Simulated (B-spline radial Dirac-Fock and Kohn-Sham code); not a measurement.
Run log: Bk

ΔSCF core binding energies without Breit or QED terms, calculated with a B-spline atomic structure program. Keys: rel is the Hamiltonian (dirac, or spin-free x2c and nr, where L3 and M5 stand for the whole 2p and 3d shells), method is hf or an exchange,correlation pair (spin-unpolarised, also for the hole states), nuc the nuclear model, radius_factor scales its radius, rmax is the box in bohr, h the logarithmic mesh step, order the B-spline order, points the quadrature points per cell, c_factor scales the speed of light, and damp, ndamp, maxit and tol steer the iteration. The run stops when the commutator error falls below 10·tol·max(1, Z/10), or the numerical noise floor, and the energy has settled to about 1e-8 Ha; the virial ratio is −V/T.

Input (task.json):

```json
{"items": [{"Z": 97, "q": 0, "cfg": [[1, 0, 2], [2, 0, 2], [2, 1, 6], [3, 0, 2], [3, 1, 6], [3, 2, 10], [4, 0, 2], [4, 1, 6], [4, 2, 10], [4, 3, 14], [5, 0, 2], [5, 1, 6], [5, 2, 10], [5, 3, 9], [6, 0, 2], [6, 1, 6], [7, 0, 2]], "A": 247, "rrms": 5.8153, "do": "settings", "holes": ["K", "L3", "M5"],
  "settings": [{"rel": "dirac", "method": "hf", "nuc": "fermi", "radius_factor": 1.0, "rmax": 45.0, "h": 0.3, "order": 8, "points": 10, "c_factor": 1.0, "maxit": 58, "damp": 0.995, "ndamp": 100, "tol": 1e-08}]}]}
```

Command: `python xray2_run.py task.json out`

Ground-state iterations:

```
iter   energy (Ha)        error
   1   -32154.93297663  4.54e+00
   2   -32170.82523775  8.61e-01
   3   -32170.98006779  8.51e-01
   4   -32171.13310319  8.42e-01
   5   -32171.28436357  8.32e-01
   6   -32171.43386830  8.22e-01
   7   -32171.58163662  8.13e-01
   8   -32171.72768753  8.04e-01
   9   -32171.87203983  7.94e-01
  10   -32172.01471216  7.85e-01
  11   -32172.15572294  7.76e-01
  12   -32172.29509043  7.67e-01
  13   -32172.43283268  7.57e-01
  14   -32172.56896756  7.48e-01
  15   -32172.70351276  7.42e-01
  23   -32173.72470937  7.00e-01
  31   -32174.65378798  6.60e-01
  39   -32175.49862440  6.21e-01
  47   -32176.26645885  5.90e-01
  55   -32176.96394328  5.64e-01
  58   -32177.20862594  5.54e-01
```

The ground state had not converged after 58 iterations, with total energy -32177.20863 Ha, virial ratio 1.79156 and highest orbital energy 46.37 eV. ΔSCF binding energies: K (1s) 132487.1 eV, L3 (2p3/2) 19549.4 eV, M5 (3d5/2) 4174.1 eV (not all states converged, so these are not final).

Problem. One setting is unsound. Which, and why?

Solution. damp is so close to 1 that the orbitals hardly move in each step. With the default settings (Dirac Hartree-Fock): The ground state converged in 13 iterations, with total energy -32183.53458 Ha, virial ratio 1.79364 and highest orbital energy -5.34 eV. ΔSCF binding energies: K (1s) 132441.7 eV, L3 (2p3/2) 19508.1 eV, M5 (3d5/2) 4140.3 eV.
